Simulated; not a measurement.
`C[SiH2]C1CC1` and `FCC1CC1` differ in one atom or group.

PBE0-D4/def2-TZVP geometries, multiplicity 1. Each molecule was computed in one conformer, which needn't be the lowest.

```json
{"property": "size of the dipole moment (B3LYP/def2-TZVPP) / D", "`C[SiH2]C1CC1`": "0.86"}
{"property": "LUMO energy (PBE/def2-TZVPP) / eV", "`C[SiH2]C1CC1`": "0.20"}
{"property": "size of the dipole moment (PBE/def2-TZVPP) / D", "`C[SiH2]C1CC1`": "0.90"}
{"property": "HOMO–LUMO gap (PBE/def2-TZVPP) / eV", "`C[SiH2]C1CC1`": "7.03"}
{"property": "HOMO energy (ωB97M-V/def2-TZVPP) / eV", "`C[SiH2]C1CC1`": "-10.34"}
{"property": "LUMO energy (PBE0/def2-TZVPP) / eV", "`C[SiH2]C1CC1`": "0.98"}
```

Question: What does the change do to each property? (Best estimate.)

Answer: the program gave:
| property | `FCC1CC1` | shift |
| --- | --- | --- |
| size of the dipole moment (B3LYP/def2-TZVPP) / D | 1.92 | 1.06 |
| LUMO energy (PBE/def2-TZVPP) / eV | 0.70 | 0.50 |
| size of the dipole moment (PBE/def2-TZVPP) / D | 1.80 | 0.90 |
| HOMO–LUMO gap (PBE/def2-TZVPP) / eV | 7.82 | 0.79 |
| HOMO energy (ωB97M-V/def2-TZVPP) / eV | -10.77 | -0.43 |
| LUMO energy (PBE0/def2-TZVPP) / eV | 1.53 | 0.55 |

With PBE0 the HOMO falls by 0.37 eV and the LUMO rises by 0.55 eV, so the gap widens by about 0.92 eV. PBE moves the HOMO by -0.27 eV and ωB97M-V by -0.43 eV. Dipoles are sizes alone; their direction can turn.

B3LYP here is the variant with VWN-RPA as its local correlation; programs differ in this.

Positive LUMOs are unbound, so they and the gaps depend on the basis.

Wall-clock times of runs on species here (12 to 15 atoms): PBE0-D4/def2-TZVPP single point (2 runs), 1.4 to 2.6 s each; wB97M-V/def2-TZVPP single point (2 runs), 4.6 to 9.5 s each; B97M-V/def2-TZVPP single point, 8.5 s; PBE0-D4/def2-TZVP relaxation (2 runs), 8 to 20 s each; PBE0-D4/def2-TZVP vibrational analysis, 2.2 min. They ran on 4 threads of AMD EPYC 9R45 or Arm Neoverse V1 (where recorded). Some hosts were shared with other jobs. The program was a development build.
